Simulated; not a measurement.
Born–Oppenheimer molecular dynamics of C2H8ClIn (12 atoms, charge 0, multiplicity 1). It starts at the highest image of a converged band. Of that band: Neighbouring images differ by up to 1.8 eV, so the band resolves the path poorly. A vibrational analysis at the climbing image gives one clearly imaginary mode, 1793i cm⁻¹: a first-order saddle point.

These are results of RKS BHLYP-D4/def2-SVP, not measurements.

```
ensemble                      : NVE (velocity Verlet)
time step                     : 0.5 fs
steps asked                   : 200
starting velocities drawn for : 100 K
seed                          : 2722
```

First frame:

```xyz
12
Properties=species:S:1:pos:R:3
In 0.023 -0.256 -0.043
C -0.014 -0.118 2.351
H -0.441 -0.815 3.083
H 1.027 0.059 2.634
H -0.595 0.805 2.436
C 1.940 -0.154 -0.987
H 2.551 -0.997 -0.663
H 1.811 -0.185 -2.068
H 2.427 0.781 -0.706
Cl -1.988 0.739 -0.757
H -0.479 -2.018 0.685
H -0.332 -1.309 1.469
```

(1) What does the run give?

(2) What happens to the structure?

(3) How do temperature and energy run in time?

Answers

(1) All steps were run.

```yaml
steps_done: 200
time_covered: 100 fs
mean_temperature_over_the_second_half: 1300 K
spread_of_the_potential_energy_over_the_second_half: 8.2 meV per atom
mean_potential_energy_of_the_second_half_above_the_start: -129.2 meV per atom
```

The conserved energy stayed within 0.17 meV per atom of its start (net change -0.064 meV per atom), so the integration is sound. The kinetic energy rose, since the run started high on the potential surface and went downhill. It ends in pieces (C2H6ClIn + H2), so much of that is their flight and rotation, not heat. A run of 0.1 ps of so small a system gives no equilibrium averages. The orbitals stay closed-shell, which can raise the energy where a bond breaks towards radicals; this wasn't checked here.

(2) Between its relaxed ends the band would form In1–H11, C2–H12 and break In1–C2, H11–H12. These pairs go: In1–H11 1.97 → 10.68 Å, C2–H12 1.52 → 11.71 Å, In1–C2 2.40 → 2.09 Å, H11–H12 1.07 → 0.73 Å. In the last frame they stand as before the step (other bonds may differ from the relaxed reactants and products). Also parted: In1–H12 1.88 → 11.35 Å. It ends as C2H6ClIn + H2. Pairs count as bonded within 1.25 times the sum of covalent radii (0.12 Å more for H–H). The details hang on the random start.

(3) 
| time (fs) | T (K) | potential energy less start (eV) | conserved less start (meV/atom) |
| --- | --- | --- | --- |
| 0 | 100 | 0.000 | 0.00 |
| 3 | 58 | 0.056 | 0.10 |
| 6 | 107 | -0.009 | 0.06 |
| 9 | 255 | -0.200 | 0.05 |
| 12 | 526 | -0.550 | 0.08 |
| 15 | 864 | -0.988 | -0.01 |
| 18 | 1041 | -1.217 | -0.05 |
| 21 | 1182 | -1.401 | -0.13 |
| 24 | 1167 | -1.378 | 0.08 |
| 27 | 1177 | -1.391 | 0.10 |
| 30 | 1149 | -1.355 | 0.09 |
| 33 | 1195 | -1.417 | -0.08 |
| 36 | 1203 | -1.427 | -0.11 |
| 39 | 1113 | -1.308 | 0.08 |
| 42 | 1103 | -1.295 | 0.10 |
| 45 | 1092 | -1.281 | 0.12 |
| 48 | 1171 | -1.385 | -0.10 |
| 51 | 1174 | -1.388 | -0.05 |
| 54 | 1219 | -1.446 | 0.01 |
| 57 | 1254 | -1.490 | 0.10 |
| 60 | 1266 | -1.505 | 0.10 |
| 63 | 1315 | -1.571 | -0.07 |
| 66 | 1311 | -1.566 | -0.04 |
| 69 | 1318 | -1.575 | -0.03 |
| 72 | 1232 | -1.462 | 0.12 |
| 75 | 1217 | -1.442 | 0.07 |
| 78 | 1228 | -1.458 | 0.00 |
| 81 | 1277 | -1.522 | -0.06 |
| 84 | 1310 | -1.565 | -0.02 |
| 87 | 1333 | -1.593 | 0.08 |
| 90 | 1402 | -1.682 | 0.06 |
| 93 | 1422 | -1.709 | 0.03 |
| 96 | 1453 | -1.750 | -0.08 |
| 99 | 1372 | -1.644 | 0.00 |

Run time: 6.2 min on 4 threads of Arm Neoverse V1 (shared host), peak memory 0.28 GiB.
